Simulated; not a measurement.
Polarisability of the neptunium ion Np+, [Rn] 5f4 6d1 7s1, at imaginary frequency. Calculated with a radial shooting solver on a logarithmic mesh with Libxc functionals: scalar-relativistic Kohn-Sham, PBE, spin-unpolarised, spherical densities, finite nucleus; Fermi nuclear charge, rms radius 5.7436 fm. Response by self-consistent Sternheimer equations with the Hartree and adiabatic LDA kernel, the relativistic mass of each level held fixed and spin-orbit coupling left out.

w (hartree)  alpha1(iw) (bohr^3)
0.00266                    70.08
0.0143                     69.54
0.0360                     66.71
0.0697                     59.44
0.118                      47.83
0.186                      35.08
0.280                      24.43
0.413                      16.82
0.605                      11.59
0.892                      7.814
1.35                       4.948
2.12                       2.812
3.59                       1.366
6.94                      0.5069
17.5                      0.1134

Static values: alpha1 = 70.10 bohr^3 (10.39 angstrom^3; uncoupled 120.1).

Time and hardware: the calculation behind this took 1.4 s (wall time) on one thread (processor not recorded).
